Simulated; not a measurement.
Program: an electronic-structure code. Geometries: PBE0-D4/def2-TZVP. ΔE: electronic, gas phase. CBS: MP2 limit from def2 TZ/QZ plus the TZ coupled-cluster correction, frozen cores. This one scheme is used for every species, atoms too. DFT in def2-TZVPP. No spin–orbit coupling; open shells (•) take unrestricted orbitals. Spin–orbit coupling would lower the free atoms: a little for C, F, O; clearly for Ge. For Ge outer-core shells are correlated without core-valence functions, so the limit isn't a true one: a few kJ/mol of doubt a bond, and 10 to 20 or more in all where bonds break to atoms. Scalar relativity is left out up to krypton.

Reaction (atomization): `[F][GeH]1[CH2][O]1` → C• + F• + Ge• + 3 H• + O•

`[F][GeH]1[CH2][O]1`:

Z-matrix (Å, degrees):
```
Ge
C 1 1.883
O 1 1.803 2 46.2
F 1 1.728 2 118.3 3 94.1
H 1 1.518 2 133.7 3 -86.8
H 2 1.090 1 118.1 3 -105.4
H 2 1.089 1 121.5 3 104.7
```

CCSD(T)/CBS gives +2448.4 kJ/mol.

(1) Another level gave +2419.7 kJ/mol. Which?
A. HF/def2-TZVPP
B. BHLYP/def2-TZVPP
C. r2SCANh-D4/def2-TZVPP
D. BHLYP-D4/def2-TZVPP

Largest T1 diagnostic among the species: 0.014.

Results:

(1) C. r2SCANh-D4 2419.7, BHLYP 2280.2, BHLYP-D4 2294.0, HF/def2-TZVPP 1613.2 kJ/mol.

From BLYP to BHLYP (50 % exact exchange), in def2-TZVPP and without D4, ΔE moves by −130.3 kJ/mol: exact exchange takes away binding that semilocal exchange gives to molecules. In def2-TZVPP, CCSD(T) changes the Hartree–Fock value by +766.7 kJ/mol (the triples alone add +54.7 kJ/mol) and MP2 changes it by +841.2 kJ/mol; breaking electron pairs costs correlation energy, which Hartree–Fock lacks.

For atomizations the MP2-based limit and the directly extrapolated one differ by several kJ/mol either way, and by 10 to 25 for some Ge, Se and Sn compounds, so smaller differences from it don't rank the levels.

Wall-clock times of runs on species here (7 atoms): BHLYP-D4/def2-TZVPP single point, 2.9 s; PBE0-D4/def2-TZVPP single point, 3.1 s; r2SCANh-D4/def2-TZVPP single point, 4.9 s; PBE0-D4/def2-TZVP relaxation, 32 s; CCSD(T)/def2-TZVPP single point, 94 s; PBE0-D4/def2-TZVP vibrational analysis, 1.8 min. They ran on 2 threads of Arm Neoverse V1. The hosts were shared with other jobs. The program was a development build.
